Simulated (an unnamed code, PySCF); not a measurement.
H$_{8}$O$_{2}$Si$_{2}$Sn, singlet, geometry from GFN2-xTB (such geometries of metal compounds can be far from the true shape) (all electrons, no relativity), with bond 8-3 at 1.8 times its length. Base run: CASSCF(4,5)/STO-3G run with PySCF.

Here is a job for PySCF.
```python
from pyscf import gto, scf, mcscf
import numpy

mol = gto.M(
    atom='''
Sn   -0.171957    0.905743    0.559498
O    -1.478871   -0.408616    0.063843
Si   -1.799054   -1.726487   -0.833792
O     1.506803    0.279534   -0.127122
Si    2.306222   -0.951795   -0.826874
H    -0.106181    0.912600    2.224279
H    -0.512399    2.334735   -0.227693
H    -0.113397   -3.658801   -0.236836
H    -3.166984   -2.028835   -0.427481
H    -1.701826   -1.392343   -2.255076
H     2.332817   -2.101951    0.077206
H     3.628493   -0.366738   -1.019413
H     1.662697   -1.316056   -2.088994
''',
    basis='sto-3g',
    charge=0,
    spin=0,
    verbose=4,
)

mf = scf.RHF(mol)
mf.kernel()
mc = mcscf.CASSCF(mf, 5, 4)
mc.fix_spin_(ss=0.0)
mc.kernel()
occ = numpy.linalg.eigvalsh(mc.fcisolver.make_rdm1(mc.ci, mc.ncas, mc.nelecas))[::-1]
ss = mc.fcisolver.spin_square(mc.ci, mc.ncas, mc.nelecas)[0]
print('natural occupations', occ.round(4), ' <S^2>', round(ss, 4))
```

Programs used: unnamed code, PySCF; a row that names a program was run with it.

Variants of this job, named by their change:

```tsv
change	ΔE vs base (kcal/mol)	natural occupations	<S^2> of the state	outcome
base	0.000	1.98 1.59 0.41 0.02 0.00	0.00	converged
orbitals = fixed (CASCI)	14.66	2.00 1.63 0.37 0.00 0.00	0.00	converged
solver = newton	0.000	1.98 1.59 0.41 0.02 0.00	0.00	converged
state_average = 2 states	16.39	-	-	converged
fix_spin_ = off	0.000	1.98 1.59 0.41 0.02 0.00	0.00	converged
start = MP2 natural orbitals	-0.517	1.98 1.59 0.41 0.02 0.00	0.00	converged
code = unnamed	…	-	-	converged
active space = 6 electrons, 5 orbitals	-	-	-	not converged
active space = 6 electrons, 7 orbitals	…	…	0.00	converged
conv_tol = 1e-5	0.005	1.98 1.59 0.41 0.02 0.00	0.00	converged
active space = 10 electrons, 8 orbitals	…	…	0.00	converged
```

Question: Fill in the missing entries.

Answer: 
- code = unnamed, ΔE vs base (kcal/mol): -2.10
- active space = 6 electrons, 7 orbitals, ΔE vs base (kcal/mol): -13.33
- active space = 6 electrons, 7 orbitals, natural occupations: 1.98 1.97 1.59 0.41 0.02 0.02 0.00
- active space = 10 electrons, 8 orbitals, ΔE vs base (kcal/mol): -19.52
- active space = 10 electrons, 8 orbitals, natural occupations: 2.00 1.99 1.98 1.97 1.60 0.41 0.03 0.02

Active orbitals are taken around the Fermi level unless the row says otherwise; CASSCF can end in different local minima, and two programs can end on different orbitals. State-averaged rows give the lowest state.
